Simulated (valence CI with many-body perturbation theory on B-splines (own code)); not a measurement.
# Fr⁵⁵⁺ in three bases

Calculated by valence CI with perturbative core correlation (CI+MBPT): four valence electrons over a frozen Dirac-Fock core [Ar] 3d10, radial functions for each j: 9 s, 9 p, 8 d, 6 f, 3 g, 1 h, with the one-electron correlation potential Σ1 (screened to all orders), the two-electron term Σ2, the three-electron term Σ3, Breit, model QED; selected single and double excitations, second order for the rest, scaled by the run's own slope (own B-spline code, finite nucleus).

No measured spectrum was set against this ion. As an estimate, large intervals hold to a few tenths of a per cent, small ones and those within an open d or f shell to about a per cent.

The reference run has the lowest level (4s^2 4p1/2^2) J=0 and an ionisation energy of 3558.45 eV. Its largest variational space holds 19998 state functions.

Levels are named by their leading jj configuration (3d3/2^4 stands for four electrons in 3d with j = 3/2), which in mixed levels can hold well under half, so a name can repeat and another be missing.

Changed runs:
A. basis 6 s, 6 p, 5 d, 3 f, 1 g
B. basis 5 s, 5 p, 4 d, 2 f

Excitation energies of the reference run in cm⁻¹, and shifts in cm⁻¹:

```tsv
Level	Reference	A	B
(4s^2 4p1/2 4p3/2) J=1	1808210	-150	-515
(4s^2 4p1/2 4p3/2) J=2	1851510	-31	-37
(4s 4p1/2^2 4p3/2) J=2	2870430	-153	-467
(4s 4p1/2^2 4p3/2) J=1	3018550	-17	+103
(4s^2 4p1/2 4d3/2) J=2	3418220	-24	+229
(4s^2 4p1/2 4d3/2) J=1	3611280	+277	+1565
(4s^2 4p3/2^2) J=2	3693140	-151	-424
(4s^2 4p3/2^2) J=0	3786700	-20	+78
(4s^2 4p1/2 4d5/2) J=2	3900720	+6.1	+425
(4s^2 4p1/2 4d5/2) J=3	3910170	+132	+978
(4s 4p1/2^2 4d3/2) J=1	4492760	-68	+190
(4s 4p1/2^2 4d3/2) J=2	4532080	+37	+621
Ionisation energy (eV)	3558.45	-0.046	-0.16
```

Time and hardware: 3 timed runs behind this needed 20 to 41 s of wall time each, on one thread of Arm Neoverse V2. The hosts were shared with other jobs.
